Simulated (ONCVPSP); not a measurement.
# Scattering properties, ONCV potential for Tm (Z = 69)

ONCVPSP 4.0.1 input, shortened (lines: element, Z, core and valence counts, functional; n l f; lmax; l rc ep ncon nbas qcut; lloc lpopt rc5 dvloc0; l nproj debl; icmod fcfact rcfact), PBEsol, scalar-relativistic:

```
  Tm 69.00   10    3  -116133      upf
    1    0    2.00
    2    0    2.00
    2    1    6.00
    3    0    2.00
    3    1    6.00
    3    2   10.00
    4    0    2.00
    4    1    6.00
    4    2   10.00
    4    3   13.00
    5    0    2.00
    5    1    6.00
    6    0    2.00
    2
    0    1.80    0.00    4    7    6.10
    1    1.35    0.00    4    8    5.10
    2    1.70    0.32    3    6    5.50
    4    5    1.20    3.00
    0    2    3.00
    1    2    2.70
    2    2    2.40
    1    0.50    0.00
```

In the d channel the program set the typed energies aside and used 0.050, 2.450 Ha.

The phase is arctan(r·R′/R) of the radial function R(r), unwrapped; energies in Ha, scanned from -3 to 5 Ha. A pole is an energy at which the radial function vanishes at the test radius. The pseudo phase is shifted by a multiple of π to meet the all-electron one at the reference energy, and phase errors are pseudo minus all-electron; the curves can meet again beyond the range given. Levels narrower than the energy grid can be missing from the lists of poles.

| channel | radius (bohr) | reference energy (Ha) | poles, all-electron | poles, pseudo | unbroken range about the reference energy with phases within 0.05 rad | phase error 1 Ha above the reference energy (rad) |
| --- | --- | --- | --- | --- | --- | --- |
| s | 1.83 | -0.14 | -1.40 | -1.40, 4.67 | below 4.4 | -0.001 |
| p | 1.37 | -0.99 | 2.95 | 2.94 | the whole range | -0.000 |
| d | 1.73 | 0.05 | 2.58 | 2.58 | the whole range | -0.000 |

Note: no bound ghost flagged; GHOST(+) flagged for s at 131.2 eV.

Phases in the d channel:

| E (Ha) | all-electron | pseudo |
| --- | --- | --- |
| -2.98 | 1.231 | 1.230 |
| -2.76 | 1.210 | 1.209 |
| -2.54 | 1.186 | 1.185 |
| -2.32 | 1.157 | 1.156 |
| -2.10 | 1.122 | 1.121 |
| -1.88 | 1.079 | 1.078 |
| -1.66 | 1.025 | 1.024 |
| -1.44 | 0.954 | 0.953 |
| -1.22 | 0.859 | 0.858 |
| -1.00 | 0.726 | 0.726 |
| -0.78 | 0.537 | 0.537 |
| -0.56 | 0.271 | 0.271 |
| -0.34 | -0.072 | -0.072 |
| -0.12 | -0.432 | -0.432 |
| 0.10 | -0.733 | -0.733 |
| 0.32 | -0.951 | -0.951 |
| 0.54 | -1.104 | -1.104 |
| 0.76 | -1.214 | -1.214 |
| 0.98 | -1.295 | -1.295 |
| 1.20 | -1.357 | -1.357 |
| 1.42 | -1.407 | -1.407 |
| 1.64 | -1.448 | -1.448 |
| 1.86 | -1.483 | -1.483 |
| 2.08 | -1.513 | -1.513 |
| 2.30 | -1.540 | -1.540 |
| 2.52 | -1.565 | -1.565 |
| 2.74 | -1.588 | -1.588 |
| 2.96 | -1.610 | -1.610 |
| 3.18 | -1.632 | -1.632 |
| 3.40 | -1.654 | -1.654 |
| 3.62 | -1.677 | -1.677 |
| 3.84 | -1.701 | -1.702 |
| 4.06 | -1.727 | -1.728 |
| 4.28 | -1.756 | -1.759 |
| 4.50 | -1.790 | -1.794 |
| 4.72 | -1.831 | -1.838 |
| 4.94 | -1.881 | -1.893 |

The ONCVPSP run behind this took 3.9 s (wall time) on one thread (processor not recorded).
